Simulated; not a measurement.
Reactions of C2H8SeSi (`CC([SiH3])[SeH]`).

Calculated with an electronic-structure code (gas phase, PBE0-D4/def2-TZVP geometries, no zero-point term in ΔE). CBS: MP2 limit from def2 TZ/QZ plus the TZ coupled-cluster correction, frozen cores. This one scheme is used for every species. DFT in def2-TZVPP. Triplets are unrestricted, without spin–orbit coupling. For As, Ga, Ge, Se outer-core shells are correlated without core-valence functions, which leaves a few kJ/mol of doubt a bond. Scalar relativity is left out up to krypton. Each species was taken in one conformer, which may not be the lowest. Close contacts that the SMILES don't draw, and that count in the energies: Se···B 2.35 Å in `CBC[SeH]`.

```
                                                                       reaction  r2SCAN-D4 (kJ/mol)  B2PLYP (kJ/mol)  PBE0-D4 (kJ/mol)
                                            `CC([SiH3])[SeH]` → `[SiH3]CC[SeH]`                   0               -1                 0
                         `CC([SiH3])[SeH]` + arsine → `CC([SiH3])[AsH2]` + H₂Se                 -12              -12               -13
                              `CC([SiH3])[SeH]` + H–F → `FC([SiH3])[SeH]` + CH₄                  34               39                46
                                `CC([SiH3])[SeH]` + PH₃ → `P[SeH]` + `CC[SiH3]`                 -62              -60               -62
                                     `CC([SiH3])[SeH]` + H₂ → H₂Se + `CC[SiH3]`                 -62              -68               -63
`CC([SiH3])[SeH]` + `O[CH2][GeH2][OH]` → `[OH][GeH2][CH2][SiH3]` + `CC(O)[SeH]`                 -45              -40               -41
                         `CC([SiH3])[SeH]` → `[CH2]` (triplet) + `[SiH3]C[SeH]`                 409              421               430
                        `CC([SiH3])[SeH]` + `B1CN1` → `CN1BC1` + `[SiH3]C[SeH]`                   8                5                 7
               `CC([SiH3])[SeH]` + `C[O][GaH2]` → `C[O][GaH][SeH]` + `CC[SiH3]`                -154             -154              -152
                      `CC([SiH3])[SeH]` + `CBCCO` → `CBC[SeH]` + `CC([SiH3])CO`                 -26              -21               -27
```

Q: Give the CCSD(T)/CBS values in the same order. (An estimate is asked.)

A: Computed: 3, -13, 56, -54, -57, -41, 434, 12, -149, -23 kJ/mol.

Largest T1 diagnostic: 0.015, for `C[O][GaH2]`.

Wall-clock times of runs on species here (2 to 15 atoms): PBE0-D4/def2-TZVPP single point (24 runs), 0.05 to 7 s each; r2SCAN-D4/def2-TZVPP single point (24 runs), 0.2 to 8 s each; PBE0-D4/def2-TZVP relaxation (24 runs), 0.15 to 70 s each; CCSD(T)/def2-TZVPP single point (24 runs), 0.1 s to 15 min each; PBE0-D4/def2-TZVP vibrational analysis (19 runs), 0.15 s to 4.2 min each. They ran on 2 to 4 threads of various AMD EPYC, Arm Neoverse and Intel Xeon processors (where recorded). Some hosts were shared, and the program was a development build.
